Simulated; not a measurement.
Polarisability of the protactinium ion Pa+, [Rn] 5f2 7s2, at imaginary frequency. Calculated with a radial shooting solver on a logarithmic mesh with Libxc functionals: non-relativistic Kohn-Sham, LDA (Slater exchange, Perdew-Wang correlation), spin-polarised, spherical densities, point nucleus; open shells are filled with parallel spins first (spin-orbit coupling, left out, can overturn this in heavy ions); relativity is left out, which matters for an element this heavy. Response by self-consistent Sternheimer equations with the Hartree and adiabatic LDA kernel.

w (hartree)  alpha1(iw) (bohr^3)
0.00266                    130.3
0.0143                     128.9
0.0360                     121.8
0.0697                     103.5
0.118                      76.05
0.186                      49.63
0.280                      30.99
0.413                      19.63
0.605                      12.73
0.892                      8.162
1.35                       4.934
2.12                       2.709
3.59                       1.296
6.94                      0.4800
17.5                      0.1094

Static values: alpha1 = 130.4 bohr^3 (19.32 angstrom^3; uncoupled 263.9). C6 = 1920, triple-dipole C9 = 176500 atomic units. One-pole (London) frequency 4 C6 / (3 alpha1^2) = 0.151 hartree, against 0.324 for minus the highest occupied eigenvalue. The dipole shielding factor is 0.988, as the force sum rule N/Z = 0.989 demands.

Timing: the run behind this took 4.4 s of wall time on one thread (processor not recorded).
